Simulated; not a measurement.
Species: C₂H₅NSi, SMILES `C=CN=[SiH2]` (charge 0, multiplicity 1).

**Question.** Give a relaxed geometry from B3LYP-D3(BJ)/def2-TZVP.

**Answer.** Several could match; the one computed here: the end point of this relaxation (other conformers can exist; outside a Z-matrix the atoms follow the SMILES, hydrogens last).
Z-matrix (Å, degrees):
```
N
C 1 1.3695
C 2 1.3388 1 127.01
H 3 1.0805 2 120.41 1 175.22
H 3 1.0830 4 118.03 2 176.73
H 2 1.0896 3 118.74 4 0.02
Si 1 1.5878 2 138.15 6 -129.79
H 7 1.4688 1 118.49 2 -175.96
H 7 1.4824 8 114.61 1 179.66
```
